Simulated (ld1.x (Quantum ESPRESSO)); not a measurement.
## Building the TM potential for Pu (Z = 94) (PBE, scalar-relativistic).

The input file (ld1.x (Quantum ESPRESSO) 7.5):

```
&input
   title='Pu', zed=94., rel=1, dft='PBE', iswitch=3,
   config='[Rn] 5f6 6d1 7s1 7p0',
   nld=4, rlderiv=3.80, eminld=-6.0, emaxld=5.0, deld=0.02
 /
 &inputp
   pseudotype=2, tm=.true., lloc=1,
   nlcc=.false.,
   file_pseudopw='Pu.UPF', file_wfcaegen='ae.wfc', file_wfcncgen='nc.wfc', file_beta='beta', file_chi='chi'
 /
4
6S  1  0   2.00   0.00  2.10  2.10  0.0
6D  3  2   1.00   0.00  3.50  3.50  0.0
5F  4  3   6.00   0.00  1.10  1.10  0.0
6P  2  1   6.00   0.00  1.85  1.85  0.0
 &test
   configts(1)='5f6 6s2 6p6 6d1 7s1 7p0'
 /
```

Command:

```bash
ld1.x < Pu.in > Pu.out
```

The program printed (shortened: banner, matrices, multipoles, cross overlaps and the repeated all-electron block are left out):

```
Program LD1 v.7.5
     --------------------------- All-electron run ----------------------------

     Pu
     scalar relativistic calculation

     atomic number is 94.00
     dft =PBE   lsd =0 sic =0 latt =0  beta=0.20 tr2=1.0E-14
     Exchange-correlation= PBE
                           (   1   4   3   4   0   0   0)
     mesh =1293 r(mesh) = 100.15362 a.u. xmin = -7.00 dx = 0.01250
     1 Ry =  13.60569312 eV, c = 137.03599908

     n l     nl                  e(Ry)          e(Ha)          e(eV)
     1 0     1S 1( 2.00)     -8996.9711     -4498.4855   -122410.0276
     2 0     2S 1( 2.00)     -1695.9668      -847.9834    -23074.8037
     2 1     2P 1( 6.00)     -1396.7497      -698.3749    -19003.7479
     3 0     3S 1( 2.00)      -431.0579      -215.5290     -5864.8419
     3 1     3P 1( 6.00)      -348.4963      -174.2481     -4741.5336
     4 0     4S 1( 2.00)      -111.1164       -55.5582     -1511.8152
     4 1     4P 1( 6.00)       -84.1920       -42.0960     -1145.4903
     3 2     3D 1(10.00)      -279.5851      -139.7925     -3803.9485
     5 0     5S 1( 2.00)       -24.7660       -12.3830      -336.9584
     5 1     5P 1( 6.00)       -16.3605        -8.1802      -222.5959
     4 2     4D 1(10.00)       -58.0225       -29.0112      -789.4360
     6 0     6S 1( 2.00)        -3.5655        -1.7827       -48.5105
     5 2     5D 1(10.00)        -7.7576        -3.8788      -105.5470
     4 3     4F 1(14.00)       -30.5818       -15.2909      -416.0872
     6 1     6P 1( 6.00)        -1.6113        -0.8057       -21.9232
     5 3     5F 1( 6.00)        -0.1121        -0.0560        -1.5246
     6 2     6D 1( 1.00)        -0.0814        -0.0407        -1.1074
     7 0     7S 1( 1.00)        -0.2713        -0.1356        -3.6907
     7 1     7P 1( 0.00)        -0.0703        -0.0351        -0.9564

     final scf error:  4.2E-15 reached in  35 iterations

     Etot =  -59141.917358 Ry,  -29570.958679 Ha, -804666.778276 eV

     Ekin =   70328.197319 Ry,   35164.098660 Ha,  956863.870617 eV
     Encl = -150439.720154 Ry,  -75219.860077 Ha,-2046836.665930 eV
     Eh   =   21951.387346 Ry,   10975.693673 Ha,  298663.839849 eV
     Exc  =    -981.781868 Ry,    -490.890934 Ha,  -13357.822812 eV

     normalization and overlap integrals

     s(1S/1S) =  1.000000  <r> =   0.0132  <r2> =    0.0002  r(max) =   0.0078
     s(2S/2S) =  1.000000  <r> =   0.0554  <r2> =    0.0037  r(max) =   0.0465
     s(2P/2P) =  1.000000  <r> =   0.0520  <r2> =    0.0033  r(max) =   0.0400
     s(3S/3S) =  1.000000  <r> =   0.1430  <r2> =    0.0235  r(max) =   0.1329
     s(3P/3P) =  1.000000  <r> =   0.1479  <r2> =    0.0254  r(max) =   0.1362
     s(4S/4S) =  1.000000  <r> =   0.3091  <r2> =    0.1078  r(max) =   0.2957
     s(4P/4P) =  1.000000  <r> =   0.3340  <r2> =    0.1266  r(max) =   0.3148
     s(3D/3D) =  1.000000  <r> =   0.1347  <r2> =    0.0212  r(max) =   0.1115
     s(5S/5S) =  1.000000  <r> =   0.6390  <r2> =    0.4562  r(max) =   0.6106
     s(5P/5P) =  1.000000  <r> =   0.7209  <r2> =    0.5830  r(max) =   0.6748
     s(4D/4D) =  1.000000  <r> =   0.3462  <r2> =    0.1378  r(max) =   0.3188
     s(6S/6S) =  1.000000  <r> =   1.4167  <r2> =    2.2446  r(max) =   1.2927
     s(5D/5D) =  1.000000  <r> =   0.8431  <r2> =    0.8073  r(max) =   0.7647
     s(4F/4F) =  1.000000  <r> =   0.3404  <r2> =    0.1354  r(max) =   0.2744
     s(6P/6P) =  1.000000  <r> =   1.7819  <r2> =    3.5873  r(max) =   1.5593
     s(5F/5F) =  1.000000  <r> =   1.4561  <r2> =    2.8198  r(max) =   0.9942
     s(6D/6D) =  1.000000  <r> =   3.9193  <r2> =   19.5339  r(max) =   2.5073
     s(7S/7S) =  1.000000  <r> =   4.1994  <r2> =   20.1004  r(max) =   3.5138
     s(7P/7P) =  1.000000  <r> =   6.7425  <r2> =   52.7516  r(max) =   5.3747

     ------------------------ End of All-electron run ------------------------

     --------------------- Generating NC pseudopotential ---------------------

      Generating local pot.: lloc=1, matching radius rcloc =   1.8500

      Wfc   6S  rcut= 2.079  Using Troullier-Martins method

      Wfc   6D  rcut= 3.514  Using Troullier-Martins method

      Wfc   5F  rcut= 1.113  Using Troullier-Martins method

     ------------------- End of pseudopotential generation -------------------

     Computing logarithmic derivative in   3.81132

       Warning: n=3, l=1 expected 1 nodes, found 0
       Setting wfc to zero for this iteration
       (This warning will only be printed once per wavefunction)

     Computing logarithmic derivative in   3.81132
     Computing the partial wave expansion
     R is outside the sphere for l=    0 j= 0.00
       no projector for channel:   1
     R is outside the sphere for l=    2 j= 0.00
     R is outside the sphere for l=    3 j= 0.00

     ---------------------- Testing the pseudopotential ----------------------

     Pu
     scalar relativistic calculation

     atomic number is 94.00   valence charge is 16.00
     dft =PBE   lsd =0 sic =0 latt =0  beta=0.20 tr2=1.0E-14
     mesh =1293 r(mesh) = 100.15362 xmin = -7.00 dx = 0.01250

     n l     nl             e AE (Ry)        e PS (Ry)    De AE-PS (Ry)
     4 3     5F   1( 6.00)       -0.11205       -0.11188       -0.00017
     1 0     6S   1( 2.00)       -3.56546       -3.56546        0.00000
     2 1     6P   1( 6.00)       -1.61133       -1.61134        0.00001
     3 2     6D   1( 1.00)       -0.08139       -0.08139       -0.00000
     2 0     7S   1( 1.00)       -0.27126       -0.28718        0.01592  !
     3 1     7P   1( 0.00)       -0.07030       -0.07030        0.00000

     eps = 9.6E-15  iter = 15

     Etot =  -59141.917358 Ry,  -29570.958679 Ha, -804666.778276 eV
     Etotps =  -141.990617 Ry,     -70.995309 Ha,   -1931.880766 eV

     Ekin =      88.815668 Ry,      44.407834 Ha,    1208.398720 eV
     Encl =    -284.985469 Ry,    -142.492734 Ha,   -3877.424830 eV
     Ehrt =     128.972671 Ry,      64.486336 Ha,    1754.762585 eV
     Ecxc =     -16.022367 Ry,      -8.011183 Ha,    -217.995406 eV
     Epseu=     -58.771121 Ry,     -29.385560 Ha,    -799.621836 eV

     ---------------------- End of pseudopotential test ----------------------
```

Generation and configuration tests took about 2.5 s on one core of a shared server CPU.

Transferability test of the new file with ld1.x, input:

```
&input
   title='Pu', zed=94., rel=1, dft='PBE', iswitch=2,
   config='[Rn] 5f6 6d1 7s1 7p0'
 /
 &test
   file_pseudo='Pu.UPF', nconf=8,
   configts(1)='5f6 6s2 6p6 6d1 7s1 7p0',
   configts(2)='5f6 6s2 6p6 6d0 7s2 7p0',
   configts(3)='5f6 6s2 6p6 6d0 7s1 7p0',
   configts(4)='5f6 6s2 6p6 6d0 7s0 7p0',
   configts(5)='5f6 6s2 6p6 6d0 7s0 7p1',
   configts(6)='5f6 6s2 6p5 6d0 7s2 7p0',
   configts(7)='5f6 6s2 6p6 6d0 7s1 7p1',
   configts(8)='5f7 6s2 6p6 6d0 7s0 7p0'
 /
```

```bash
ld1.x < Pu.test.in > Pu.test.out
```

Pseudopotential blocks of its output, shortened (energy terms left out; the distinct warnings before each block abridged to one line each):

```
     Warning: n=3, l=1 expected 1 nodes, found 0
     ---------------------- Testing the pseudopotential ----------------------

     n l     nl             e AE (Ry)        e PS (Ry)    De AE-PS (Ry)
     4 3     5F   1( 6.00)       -0.11205       -0.11188       -0.00017
     1 0     6S   1( 2.00)       -3.56546       -3.56546        0.00000
     2 1     6P   1( 6.00)       -1.61133       -1.61134        0.00001
     3 2     6D   1( 1.00)       -0.08139       -0.08139       -0.00000
     2 0     7S   1( 1.00)       -0.27126       -0.28718        0.01592  !
     3 1     7P   1( 0.00)       -0.07030       -0.07030        0.00000

     eps = 2.3E-15  iter = 16

     Etot =  -59141.917357 Ry,  -29570.958679 Ha, -804666.778270 eV
     Etotps =  -141.990618 Ry,     -70.995309 Ha,   -1931.880770 eV

     ---------------------- End of pseudopotential test ----------------------

          ---------------------- Testing the pseudopotential ----------------------

     n l     nl             e AE (Ry)        e PS (Ry)    De AE-PS (Ry)
     4 3     5F   1( 6.00)       -0.14494       -0.13302       -0.01191  !
     1 0     6S   1( 2.00)       -3.60249       -3.59077       -0.01172  !
     2 1     6P   1( 6.00)       -1.64495       -1.63671       -0.00825  !
     3 2     6D   1( 0.00)       -0.09671       -0.09190       -0.00481
     2 0     7S   1( 2.00)       -0.28310       -0.29500        0.01189  !
     3 1     7P   1( 0.00)       -0.07073       -0.07073        0.00000

     eps = 6.5E-15  iter = 19

     Etot =  -59142.105551 Ry,  -29571.052776 Ha, -804669.338779 eV
     Etotps =  -142.195214 Ry,     -71.097607 Ha,   -1934.664441 eV
     dEtot_ae =      -0.188194 Ry
     dEtot_ps =      -0.204596 Ry,   Delta E=       0.016402 Ry

     ---------------------- End of pseudopotential test ----------------------

          ---------------------- Testing the pseudopotential ----------------------

     n l     nl             e AE (Ry)        e PS (Ry)    De AE-PS (Ry)
     4 3     5F   1( 6.00)       -0.59616       -0.59476       -0.00140
     1 0     6S   1( 2.00)       -4.05861       -4.05713       -0.00148
     2 1     6P   1( 6.00)       -2.10159       -2.10315        0.00156
     3 2     6D   1( 0.00)       -0.50007       -0.50148        0.00141
     2 0     7S   1( 1.00)       -0.65609       -0.67852        0.02243  !
     3 1     7P   1( 0.00)       -0.37251       -0.37251        0.00000

     eps = 4.9E-15  iter = 14

     Etot =  -59141.640527 Ry,  -29570.820263 Ha, -804663.011794 eV
     Etotps =  -141.712879 Ry,     -70.856440 Ha,   -1928.101947 eV
     dEtot_ae =       0.276831 Ry
     dEtot_ps =       0.277738 Ry,   Delta E=      -0.000908 Ry

     ---------------------- End of pseudopotential test ----------------------

          ---------------------- Testing the pseudopotential ----------------------

     n l     nl             e AE (Ry)        e PS (Ry)    De AE-PS (Ry)
     4 3     5F   1( 6.00)       -1.11818       -1.13217        0.01398  !
     1 0     6S   1( 2.00)       -4.58732       -4.60049        0.01317  !
     2 1     6P   1( 6.00)       -2.62665       -2.64094        0.01429  !
     3 2     6D   1( 0.00)       -0.96608       -0.97648        0.01040  !
     2 0     7S   1( 0.00)       -1.07276       -1.10946        0.03670  !
     3 1     7P   1( 0.00)       -0.71379       -0.71379        0.00000

     eps = 2.5E-15  iter = 12

     Etot =  -59140.779090 Ry,  -29570.389545 Ha, -804651.291353 eV
     Etotps =  -140.821710 Ry,     -70.410855 Ha,   -1915.976966 eV
     dEtot_ae =       1.138267 Ry
     dEtot_ps =       1.168908 Ry,   Delta E=      -0.030641 Ry

     ---------------------- End of pseudopotential test ----------------------

          BEWARE! Errors in PS-KS equations
     Warning: n=1, l=0 expected 0 nodes, found 1
     Warning: n=3, l=2 expected 0 nodes, found 1
     ---------------------- Testing the pseudopotential ----------------------

     n l     nl             e AE (Ry)        e PS (Ry)    De AE-PS (Ry)
     4 3     5F   1( 6.00)       -0.70088       -1.13217        0.43129  !
     1 0     6S   1( 2.00)       -4.16733       -4.60049        0.43315  !
     2 1     6P   1( 6.00)       -2.20823       -2.64094        0.43271  !
     3 2     6D   1( 0.00)       -0.58038       -0.58038        0.00000
     2 0     7S   1( 0.00)       -0.72093       -0.93722        0.21628  !
     3 1     7P   1( 1.00)       -0.43077       -0.43077        0.00000

     eps = 3.0E-15  iter = 24

     Etot =  -59141.353572 Ry,  -29570.676786 Ha, -804659.107583 eV
     Etotps =  -141.252479 Ry,     -70.626240 Ha,   -1921.837884 eV
     dEtot_ae =       0.563785 Ry
     dEtot_ps =       0.738139 Ry,   Delta E=      -0.174353 Ry

     ---------------------- End of pseudopotential test ----------------------

          ---------------------- Testing the pseudopotential ----------------------

     n l     nl             e AE (Ry)        e PS (Ry)    De AE-PS (Ry)
     4 3     5F   1( 6.00)       -0.85513       -0.83397       -0.02115  !
     1 0     6S   1( 2.00)       -4.32525       -4.30503       -0.02021  !
     2 1     6P   1( 5.00)       -2.33324       -2.32299       -0.01026  !
     3 2     6D   1( 0.00)       -0.63794       -0.63261       -0.00533  !
     2 0     7S   1( 2.00)       -0.75151       -0.77284        0.02133  !
     3 1     7P   1( 0.00)       -0.42688       -0.42688        0.00000

     eps = 3.4E-15  iter = 14

     Etot =  -59140.129965 Ry,  -29570.064982 Ha, -804642.459557 eV
     Etotps =  -140.225265 Ry,     -70.112633 Ha,   -1907.861925 eV
     dEtot_ae =       1.787392 Ry
     dEtot_ps =       1.765353 Ry,   Delta E=       0.022040 Ry

     ---------------------- End of pseudopotential test ----------------------

          BEWARE! Errors in PS-KS equations
     ---------------------- Testing the pseudopotential ----------------------

     n l     nl             e AE (Ry)        e PS (Ry)    De AE-PS (Ry)
     4 3     5F   1( 6.00)       -0.25574       -0.59476        0.33902  !
     1 0     6S   1( 2.00)       -3.71717       -4.05713        0.33996  !
     2 1     6P   1( 6.00)       -1.75943       -2.10315        0.34371  !
     3 2     6D   1( 0.00)       -0.17975       -0.17975        0.00000
     2 0     7S   1( 1.00)       -0.35228       -0.67852        0.32624  !
     3 1     7P   1( 1.00)       -0.12280       -0.12280        0.00000

     eps = 3.0E-15  iter = 28

     Etot =  -59141.884767 Ry,  -29570.942383 Ha, -804666.334855 eV
     Etotps =  -141.835679 Ry,     -70.917839 Ha,   -1929.772720 eV
     dEtot_ae =       0.032590 Ry
     dEtot_ps =       0.154939 Ry,   Delta E=      -0.122348 Ry

     ---------------------- End of pseudopotential test ----------------------

          ---------------------- Testing the pseudopotential ----------------------

     n l     nl             e AE (Ry)        e PS (Ry)    De AE-PS (Ry)
     4 3     5F   1( 7.00)       -0.33486       -0.34341        0.00854  !
     1 0     6S   1( 2.00)       -3.79463       -3.80106        0.00643  !
     2 1     6P   1( 6.00)       -1.88259       -1.89528        0.01268  !
     3 2     6D   1( 0.00)       -0.38690       -0.39525        0.00835  !
     2 0     7S   1( 0.00)       -0.57419       -0.59618        0.02199  !
     3 1     7P   1( 0.00)       -0.32325       -0.32325        0.00000

     eps = 5.6E-15  iter = 12

     Etot =  -59141.487251 Ry,  -29570.743626 Ha, -804660.926381 eV
     Etotps =  -141.539021 Ry,     -70.769511 Ha,   -1925.736491 eV
     dEtot_ae =       0.430106 Ry
     dEtot_ps =       0.451596 Ry,   Delta E=      -0.021490 Ry

     ---------------------- End of pseudopotential test ----------------------
```
